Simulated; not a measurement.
Values are calculated unless marked as measured or tabulated.
The nobelium ion No+, configuration [Rn] 5f14 7s1 (the NIST ground configuration). Level of theory: non-relativistic Kohn-Sham, PBE, spin-polarised, spherical densities, point nucleus; open shells are filled with parallel spins first (spin-orbit coupling, left out, can overturn this in heavy ions); relativity is left out, which matters for an element this heavy (a radial shooting solver on a logarithmic mesh with Libxc functionals).

Normalised radial functions P(r) = r R(r), r in bohr:

r           6s up
0.002908   0.0809
0.004037   0.0987
0.005559   0.1130
0.007717   0.1178
0.01063    0.1030
0.01464    0.0584
0.02032   -0.0231
0.02798   -0.1214
0.03884   -0.1877
0.05349   -0.1405
0.07366    0.0471
0.1023     0.2470
0.1408     0.1806
0.1955    -0.1899
0.2692    -0.3526
0.3707     0.0742
0.5146     0.5232
0.7087     0.1549
0.9839    -0.6663
1.355     -0.9871
1.881     -0.6920
2.59      -0.2805
3.567     -0.0638
4.952     -0.0067
6.819     -0.0003
9.466     0.0000
13.04     0.0000

6s up: eigenvalue -46.420 eV, 5 radial nodes at r = 0.0187, 0.0689, 0.168, 0.356, 0.755 bohr, <r> = 1.49 bohr, 90 % of the charge inside 2.13 bohr.

Timing: the run behind this took 0.53 s of wall time on one thread (processor not recorded).
